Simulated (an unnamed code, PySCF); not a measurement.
Reaction R1 + R2 → P1, each structure at its B3LYP-D3(BJ)/def2-TZVP stationary point, reached from a drawn start; harmonic modes at that level show minima.
P1, CH5O (SMILES C.[OH]) (charge 0, multiplicity 2):
```xyz
7

C     -0.20758    -0.10072    -0.82725
H      0.85227    -0.34854    -0.87086
H     -0.34013     0.97622    -0.92521
H     -0.72791    -0.60373    -1.64132
H     -0.62603    -0.43763     0.12270
O      0.25811    -0.09968     2.27034
H      0.79098     0.61429     1.87129
```
R1, CH4 (SMILES C) (charge 0, multiplicity 1):
```xyz
5

C      0.0000     0.0000     0.0000
H      0.6289     0.6289     0.6289
H     -0.6289    -0.6289     0.6289
H      0.6289    -0.6289    -0.6289
H     -0.6289     0.6289    -0.6289
```
R2, OH (SMILES [OH]) (charge 0, multiplicity 2):
```xyz
2

O      0.00000     0.00000     0.48836
H      0.00000     0.00000    -0.48836
```

P less R. No zero-point or thermal terms; singlets are restricted closed shells; open shells are unrestricted; no spin–orbit coupling. One arrangement of each flexible species, with no search for the lowest. No counterpoise correction.

Frozen-core correlation throughout. CBS: X⁻³ extrapolation of the correlation energy, Hartree–Fock from the larger set.

Codes used: unnamed code (Gaussian basis) for Hartree–Fock, density functionals and correlated methods; PySCF for the D3/D4 terms. Each number belongs to the level named beside it.

The comparison value is -3.0 kJ/mol (MP2/CBS(aug-cc-pVTZ, aug-cc-pVQZ) + ΔCCSD(T)/aug-cc-pVDZ). It is a level with limits of its own, not the exact answer.

Order these levels by how close they come to the comparison value for the reaction energy, closest first: revPBE-D4/def2-TZVPPD, SVWN5/def2-TZVPPD, CAM-B3LYP/def2-TZVPPD, r2SCAN-D3(BJ)/def2-TZVPPD. Give each level's value less the comparison value.

revPBE-D4/def2-TZVPPD (-0.1 kJ/mol), CAM-B3LYP/def2-TZVPPD (0.8 kJ/mol), r2SCAN-D3(BJ)/def2-TZVPPD (-2.2 kJ/mol), SVWN5/def2-TZVPPD (-12.0 kJ/mol)

The unnamed code is a program for electronic structure.
